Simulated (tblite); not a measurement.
A tight-binding relaxation on `[SiH2](C)N(C(C)C)B(C)C`.

Computed with GFN2-xTB geometry optimisation, gas phase (tblite 0.8.0). Start geometry: from a force field or distance geometry. A driver script takes a list of jobs; this job's settings line and coordinates (Å) are shown.

Command:
```bash
OMP_NUM_THREADS=1 python probes_run.py task.json out
```

Input:
```
{"job": {"kind": "relax", "xc": "GFN2-xTB", "basis": "xTB"}, "charge": 0, "multiplicity": 1}
C      2.865000    -0.463800    -0.219300
Si     1.453400    -0.324100     1.001100
N     -0.051400    -0.108600     0.272600
B     -1.084400    -1.187200     0.336500
C     -0.850400    -2.455700    -0.588200
C     -2.487700    -0.905100     1.059100
C     -0.428000     1.087000    -0.377700
C      0.464200     1.496000    -1.549400
C     -0.578000     2.280500     0.545700
H      3.227100    -1.516900    -0.239500
H      3.645200     0.248200     0.130800
H      2.517500    -0.173900    -1.230600
H      1.471100    -1.627300     1.750400
H      1.840400     0.664700     2.045100
H      0.031000    -2.969200    -0.137900
H     -1.719800    -3.111700    -0.682400
H     -0.490800    -2.055200    -1.569200
H     -2.494100    -1.286200     2.105000
H     -2.584600     0.198600     1.148400
H     -3.288400    -1.367200     0.470900
H     -1.445200     0.946500    -0.809200
H      0.539800     0.676300    -2.292600
H     -0.081800     2.318000    -2.096900
H      1.393400     1.944500    -1.245800
H      0.374400     2.843300     0.620800
H     -0.951800     1.905800     1.516100
H     -1.306000     2.968700     0.048300
```

Output:
```
step      E/eV     max force
  0    -759.69000    2.071
  1    -759.97932    0.730
  2    -760.09257    0.560
  3    -760.16104    0.576
  4    -760.21007    0.352
  5    -760.24014    0.327
  6    -760.26568    0.409
  7    -760.28769    0.327
  8    -760.30413    0.294
  9    -760.31665    0.253
... (219 lines left out)
229    -760.87882    0.015
230    -760.87887    0.016
231    -760.87893    0.014
232    -760.87899    0.014
233    -760.87904    0.016
234    -760.87908    0.015
235    -760.87912    0.015
236    -760.87915    0.012
237    -760.87919    0.011
238    -760.87922    0.009
```

«max force» is the largest atomic force in eV/Å.

Q: From which step on does the largest force stay under 0.1 eV/Å, and how much energy is left to gain from there?

A: From step 115 (0.071 eV/Å), 35.6 meV above the end.

Summary of the converged run: energy lowered by 27.4 kcal/mol over 238 steps; largest atomic force 0.009 eV/Å at the end.

Q: Where do the atoms end?

A: 1.103 Å rms from the input after alignment:
```
atom  x, y, z in Å
C1     2.6658   -0.9007   -0.7522
Si2    1.6186   -0.1818    0.6621
N3    -0.0664   -0.0211    0.1826
B4    -0.9603   -1.1108    0.1864
C5    -0.4697   -2.5849    0.5232
C6    -2.5161   -0.9379   -0.1272
C7    -0.5479    1.3136   -0.1801
C8     0.2984    1.9482   -1.2827
C9    -0.6436    2.2301    1.0396
H10    2.2344   -1.8133   -1.1516
H11    3.6663   -1.1338   -0.4011
H12    2.7650   -0.1999   -1.5762
H13    1.6864   -1.0028    1.8759
H14    2.1652    1.1343    1.0199
H15    0.5978   -2.7500    0.4119
H16   -0.7237   -2.8275    1.5550
H17   -0.9829   -3.3194   -0.0959
H18   -3.0660   -1.8567    0.0649
H19   -2.9827   -0.1548    0.4689
H20   -2.6873   -0.6824   -1.1734
H21   -1.5568    1.1959   -0.5830
H22    0.3911    1.2589   -2.1185
H23   -0.1823    2.8582   -1.6357
H24    1.2922    2.2007   -0.9240
H25    0.3420    2.4635    1.4310
H26   -1.2176    1.7415    1.8229
H27   -1.1400    3.1594    0.7694
```

Hardware: an Arm Neoverse V1 with one thread, shared host with 64 logical CPUs at a one-minute load of 26. Cost: 2.6 s wall.
Labels such as C1 count atoms from 1, the log's own numbers from 0.
